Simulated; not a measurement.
Reaction (ligand exchange at the Al–C bond): `C#[C][AlH][CH3]` + `BO` → `B[O][AlH][CH3]` + acetylene

Computed with an electronic-structure code on PBE0-D4/def2-TZVP structures; ΔE is electronic, products minus reactants. CBS: MP2 limit from def2 TZ/QZ plus the TZ coupled-cluster correction, frozen cores. This one scheme is used for every species. Functionals use def2-TZVPP. B3LYP here is the variant with VWN-RPA as its local correlation; programs differ in this. HSE06 is defined as in plane-wave codes. Each species was taken in one conformer, which may not be the lowest.

```
             level  ΔE (kJ/mol)  difference from CCSD(T)/CBS
         revPBE-D4        -67.1                          9.7
         r2SCAN-D4        -76.2                          0.6
          B3LYP-D4        -80.6                         -3.8
        r2SCAN0-D4        -77.3                         -0.5
          HSE06-D4        -70.8                          6.0
          PBE-QIDH        -73.8                          3.0
              BLYP        -78.7                         -1.9
            r2SCAN        -76.1                          0.7
           r2SCANh        -76.6                          0.2
           LC-ωPBE        -77.9                         -1.1
      MP2/def2-SVP        -77.1                         -0.3
     CCSD/def2-SVP        -78.4                         -1.6
   CCSD/def2-TZVPP        -77.5                         -0.7
    MP2/def2-QZVPP        -77.1                         -0.3
SCS-MP2/def2-QZVPP        -78.6                         -1.8
     MP2/CBS(def2)        -77.4                         -0.6
       CCSD(T)/CBS        -76.8                            0
```

Largest T1 diagnostic among the species: 0.014.

In def2-TZVPP, CCSD(T) changes the Hartree–Fock value by +9.5 kJ/mol (the triples alone add +2.6 kJ/mol) and MP2 changes it by +8.9 kJ/mol. Leaving LDA and LC-ωPBE aside and taking each functional with its dispersion term where it has one, the values, not all of them listed here, spread over 17.4 kJ/mol, from CAM-B3LYP-D4 to revPBE-D4. LDA lies −6.4 kJ/mol from PBE without D4. From BLYP to BHLYP (50 % exact exchange), in def2-TZVPP and without D4, ΔE moves by −5.0 kJ/mol.

CCSD(T)/CBS has its own doubt, a few kJ/mol and more with outer-core shells, so smaller differences from it don't rank the levels.

Wall times of runs on species here (4 to 10 atoms): HSE06-D4/def2-TZVPP single point, 0.86 s; PBE0-D4/def2-TZVPP single point (4 runs), 0.4 to 3.3 s each; B3LYP-D4/def2-TZVPP single point (4 runs), 0.45 to 5.5 s each; r2SCAN0-D4/def2-TZVPP single point (4 runs), 0.6 to 6.5 s each; PBE0-D4/def2-TZVP relaxation (4 runs), 2.4 s to 1.7 min each; PBE0-D4/def2-TZVP vibrational analysis (4 runs), 6 s to 2.2 min each. They ran on 2 threads of AMD EPYC 7R13 or Arm Neoverse V1 (where recorded). Some hosts were shared with other jobs. The program was a development build.
